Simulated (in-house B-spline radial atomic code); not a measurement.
The outermost shell (largest non-relativistic mean radius) with and without relativity; Dirac values are averaged over j. Computed with an all-electron radial atomic-structure program (B-spline basis): non-relativistic Hartree-Fock and Dirac-Hartree-Fock, averages of the configuration (point nuclei without relativity, finite nuclei with it).

```
 ion           configuration  outermost shell  radius non-relativistic (bohr)  radius Dirac (bohr)  radius change (%)  level non-relativistic (eV)  level Dirac (eV)  spin-orbit splitting (eV)
Ac3+  [Xe] 4f14 5d10 6s2 6p6               6p                          1.9921               1.9205            -3.5924                      -45.547           -46.936                     7.7046
Th3+                [Rn] 5f1               6p                          1.9475               1.8671            -4.1311                      -46.784           -48.747                     8.4648
Pa3+                [Rn] 5f2               6p                          1.9079               1.8206            -4.5747                      -47.898           -50.343                     9.2279
 U3+                [Rn] 5f3               6p                           1.872                1.779            -4.9665                      -48.921           -51.801                     10.004
Np3+                [Rn] 5f4               6p                          1.8392               1.7413            -5.3266                      -49.872            -53.16                     10.803
Pu3+                [Rn] 5f5                ?                               ?                    ?                  ?                            ?                 ?                          ?
Am3+                [Rn] 5f6               6p                          1.7808               1.6741            -5.9928                      -51.606           -55.679                      12.48
Cm3+                [Rn] 5f7                ?                               ?                    ?                  ?                            ?                 ?                          ?
Bk3+                [Rn] 5f8                ?                               ?                    ?                  ?                            ?                 ?                          ?
Cf3+                [Rn] 5f9               6p                          1.7065               1.5882            -6.9278                      -53.903           -59.153                     15.262
Es3+               [Rn] 5f10               6p                          1.6844               1.5626            -7.2324                      -54.608           -60.264                     16.274
Fm3+               [Rn] 5f11               6p                          1.6634               1.5381            -7.5358                      -55.287            -61.36                     17.335
Md3+               [Rn] 5f12               6p                          1.6434               1.5146             -7.839                      -55.944           -62.447                     18.447
No3+               [Rn] 5f13               6p                          1.6244               1.4921            -8.1428                      -56.581           -63.528                     19.616
Lr3+               [Rn] 5f14               6p                          1.6061               1.4704            -8.4476                      -57.199           -64.607                     20.844
```

**Question.** Fill in the row of Pu3+.

**Answer.** outermost shell: 6p; radius non-relativistic (bohr): 1.809; radius Dirac (bohr): 1.7065; radius change (%): -5.6665; level non-relativistic (eV): -50.763; level Dirac (eV): -54.447; spin-orbit splitting (eV): 11.626.

**Question.** Fill in the row of Cm3+.

**Answer.** outermost shell: 6p; radius non-relativistic (bohr): 1.7545; radius Dirac (bohr): 1.6438; radius change (%): -6.3099; level non-relativistic (eV): -52.406; level Dirac (eV): -56.867; spin-orbit splitting (eV): 13.369.

**Question.** Fill in the row of Bk3+.

**Answer.** outermost shell: 6p; radius non-relativistic (bohr): 1.7298; radius Dirac (bohr): 1.6153; radius change (%): -6.6209; level non-relativistic (eV): -53.171; level Dirac (eV): -58.023; spin-orbit splitting (eV): 14.295.

**Question.** Which member changes most?

**Answer.** Lawrencium (Lr3+): its 6p shell contracts by 8.4 %.

Run times: 30 timed runs behind this needed 0.1 to 2.4 s of wall time each (median 0.77 s), on one thread (processor not recorded).
